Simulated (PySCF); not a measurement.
Input for PySCF:
```python
from pyscf import gto, scf, dft, tdscf

mol = gto.Mole()
mol.atom = '''
    C    -1.750440    0.100387   -0.693288
    C    -0.668962    0.302812    0.110550
    F    -0.737445    1.074213    1.173206
    C     0.604778   -0.288368   -0.120689
    F     0.830140   -1.059079   -1.107455
    F     1.606345   -0.097718    0.628273
    H    -1.710585   -0.531675   -1.571759
    H    -2.693035    0.585952   -0.453896
'''
mol.basis = '6-31g'
mol.charge = 1
mol.spin = 0
mol.verbose = 4
mol.build()

mf = dft.RKS(mol)
mf.xc = 'pbe'
mf.kernel()
td = mf.TDA()
td.nstates = 5
td.kernel()
td.analyze()
```

Predict the nuclear repulsion energy from PBE/6-31G, TDA (PySCF).

236.7107 Eh

Estimate the lowest excitation energy found that PBE/6-31G, TDA returns for this input.

4.51 eV

What excitation energies found does PBE/6-31G, TDA give?

4.51, 4.72, 6.02, 6.70, 7.28 eV

What is the computed total energy (PBE/6-31G, TDA)?

-414.136711 Ha

Predict the HOMO energy from PBE/6-31G, TDA.

-13.88 eV

Roughly what does it cost on one core?

around 26 core-seconds (rough).
